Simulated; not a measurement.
Hf3+, configuration [Xe] 4f14 5d1. Method: scalar-relativistic Kohn-Sham, PBEsol, spin-polarised, spherical densities, finite nucleus; open shells are filled with parallel spins first (spin-orbit coupling, left out, can overturn this in heavy ions); Fermi nuclear charge, rms radius 5.347 fm; computed with a radial shooting solver on a logarithmic mesh with Libxc functionals.

Unscreened Slater integrals over Kohn-Sham orbitals (eV). They are taken over the spin-up orbitals.

\begin{tabular}{lr}
integral & value \\ \hline
F0(5d,5d) & 12.764 \\
F2(5d,5d) & 6.6750 \\
F4(5d,5d) & 4.4045 \\
F0(5d,4f) & 16.375 \\
F2(5d,4f) & 3.8410 \\
F4(5d,4f) & 1.8309 \\
G1(5d,4f) & 1.6979 \\
G3(5d,4f) & 1.3918 \\
G5(5d,4f) & 1.0627 \\
F0(5d,5p) & 14.781 \\
F2(5d,5p) & 7.1218 \\
G1(5d,5p) & 8.3488 \\
G3(5d,5p) & 5.1425 \\
F0(5d,5s) & 15.365 \\
G2(5d,5s) & 5.1884 \\
F0(4f,4f) & 37.536 \\
F2(4f,4f) & 17.779 \\
F4(4f,4f) & 11.143 \\
F6(4f,4f) & 8.0133 \\
F0(4f,5p) & 22.452 \\
F2(4f,5p) & 7.3449 \\
G2(4f,5p) & 3.5731 \\
G4(4f,5p) & 2.7961 \\
F0(4f,5s) & 25.431 \\
G3(4f,5s) & 4.3682 \\
F0(5p,5p) & 18.499 \\
F2(5p,5p) & 9.9753 \\
F0(5p,5s) & 19.843 \\
G1(5p,5s) & 13.207 \\
F0(5s,5s) & 21.624 \\
\end{tabular}

Derived for the open shells (J is the average intra-shell exchange parameter used in DFT+U). 5d: Racah B = F2/49 - 5 F4/441 = 0.08629 eV, C = 35 F4/441 = 0.3496 eV, C/B = 4.05, F4/F2 = 0.660, J = (F2 + F4)/14 = 0.7914 eV.

Timing: the run behind this took 0.22 s on one thread (processor not recorded).
